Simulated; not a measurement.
A set of 12 reactions (silylene loss), with CCSD(T)/CBS values in kJ/mol:

```tsv
reaction	ΔE
`OC(S)S[SiH3]` → `OC(S)S` + `[SiH2]`	295.3
`C[Si](F)(F)F` → `CF` + `F[Si]F`	417.3
`[SiH3][In]([Cl])[Cl]` → `[Cl][InH][Cl]` + `[SiH2]`	281.7
`[SiH3]BCl` → `BCl` + `[SiH2]`	219.6
`C[S][Sn][O][SiH3]` → `C[S][Sn][OH]` + `[SiH2]`	344.7
`F[SiH]1CB1[SiH3]` → `F[SiH]1BC1` + `[SiH2]`	254.6
`OCCN[SiH3]` → `NCCO` + `[SiH2]`	280.3
`[SiH3][BH][GeH2][Cl]` → `[BH2][GeH2][Cl]` + `[SiH2]`	227.0
`[AlH2][SiH]([SiH3])[SiH3]` → `[AlH2][SiH2][SiH3]` + `[SiH2]`	254.3
`[BH2][Al]([SiH3])[O][SiH3]` → `[BH2][AlH][O][SiH3]` + `[SiH2]`	244.0
`[SiH3][NH][AlH][Cl]` → `[NH2][AlH][Cl]` + `[SiH2]`	286.9
`N[SiH]([SiH3])BF` → `N[SiH2]BF` + `[SiH2]`	239.1
```

Gas-phase electronic energies from the program, PBE0-D4/def2-TZVP geometries. CCSD(T)/CBS is the MP2 limit (def2-TZVPP, def2-QZVPP) plus CCSD(T) − MP2 in def2-TZVPP, frozen cores. Small cases extrapolate CCSD(T) itself. Functionals use def2-TZVPP. B3LYP here is the variant with VWN-RPA as its local correlation; programs differ in this. Elements past krypton have def2 core potentials. For Ge, In, Sn outer-core shells are correlated without core-valence functions, which leaves a few kJ/mol of doubt a bond. Scalar relativity is left out up to krypton. Each species was taken in one conformer, which may not be the lowest.

Problem. Give the mean, mean absolute and largest difference (level minus CCSD(T)/CBS, kJ/mol) for: PBE-D4, r2SCAN-D4, ωB97X-V, ωB97M-V, r2SCAN, B3LYP, SCS-MP2/def2-TZVPP, CCSD/def2-TZVPP, CCSD(T)/def2-TZVPP, HF/def2-QZVPP, MP2/def2-QZVPP, SCS-MP2/def2-QZVPP, MP2/CBS(def2), CCSD/CBS(def2). (An estimate is asked.)

Solution. The program gave:
```tsv
level	mean	mean absolute	largest
PBE-D4	4.7	12.3	-29.1
r2SCAN-D4	21.0	21.0	27.3
ωB97X-V	7.4	8.4	10.9
ωB97M-V	-8.4	8.4	-17.1
r2SCAN	18.8	18.8	24.8
B3LYP	-18.3	18.3	-34.6
SCS-MP2/def2-TZVPP	-1.2	4.2	7.2
CCSD/def2-TZVPP	-11.5	11.5	-14.6
CCSD(T)/def2-TZVPP	-6.8	6.8	-9.1
HF/def2-QZVPP	-21.1	21.2	-32.8
MP2/def2-QZVPP	15.7	15.7	20.7
SCS-MP2/def2-QZVPP	3.1	4.6	11.5
MP2/CBS(def2)	18.4	18.4	24.3
CCSD/CBS(def2)	-4.7	4.9	-7.0
```

The largest T1 diagnostic in the set is 0.016, for `C[S][Sn][OH]` (customary mark 0.02).

CCSD(T)/CBS is a level of theory with its own doubt, and the functionals carry their triple-zeta basis error, so these figures describe this set and don't rank the functionals.

Wall times of runs on species here (3 to 14 atoms): PBE-D4/def2-TZVPP single point (26 runs), 0.3 to 13 s each on 2 to 4 threads, plus one NVIDIA H100 GPU for one of the runs; CCSD(T)/def2-QZVPP single point (6 runs), 2.1 to 20 s each on 2 threads, plus one NVIDIA H100 GPU for 2 of the runs; MP2/def2-QZVPP single point (20 runs), 4.4 to 83 s each on 2 to 4 threads, plus one NVIDIA H100 GPU for one of the runs; PBE0-D4/def2-TZVP vibrational analysis (20 runs), 0.9 s to 6.1 min each on 2 to 4 threads. They ran on various AMD EPYC, Arm Neoverse and Intel Xeon processors (where recorded). Some hosts and some GPUs were shared, and the program was a development build.
